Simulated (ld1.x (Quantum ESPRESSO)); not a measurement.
PBEsol PAW dataset for Ga (Z = 31), scalar-relativistic all-electron reference.

- Element: Ga
- Generator: ld1.x (Quantum ESPRESSO) 7.5
- Type: PAW
- Functional: PBEsol
- Relativity: scalar-relativistic
- Frozen core: [Ar]
- Valence charge: 13
- Reference configuration: 3d10 4s2 4p0.5 (charge +0.5)
- Partial waves: 4s (bound): rcut 1.50, rcutus 1.95 bohr; 4s channel at 3.15 Ry: rcut 1.50, rcutus 1.95 bohr; 4p (bound): rcut 1.70, rcutus 1.95 bohr; 4p channel at 4.55 Ry: rcut 1.70, rcutus 1.95 bohr; 3d (bound): rcut 1.15, rcutus 1.35 bohr; 3d channel at -1.35 Ry: rcut 1.15, rcutus 1.35 bohr
- Local potential: all-electron potential smoothed inside 1.45 bohr (lloc = -2)
- Core correction: Bessel-smoothed model core inside 1.35 bohr
- Augmentation charge: PSQ, inside the norm-conserving radii

Results:

```json
{
  "Cutoffs needed": "80 Ry and 110 Ry (the cutoffs (Ry, on a coarse ladder) from which the occupation-weighted sum of valence levels, in a spherical-Bessel basis at the reference potential, stays within 10 and 1 mRy of its value at 400 Ry)",
  "Ghost test": "no extra level below or beside the all-electron valence levels (s, p, d, f tested) (spherical-Bessel basis up to 400 Ry, 20 bohr box)",
  "Largest excitation error": "-366 meV (all-electron minus pseudo) for 3d9 4s0 4p0, out of 7 test configurations",
  "Lowest eigenvalue of the overlap operator": "0.54 (s channel)",
  "Density cutoff estimated by the generator": "323 Ry"
}
```

Generation and tests took about 2 s on one core of a shared server CPU.
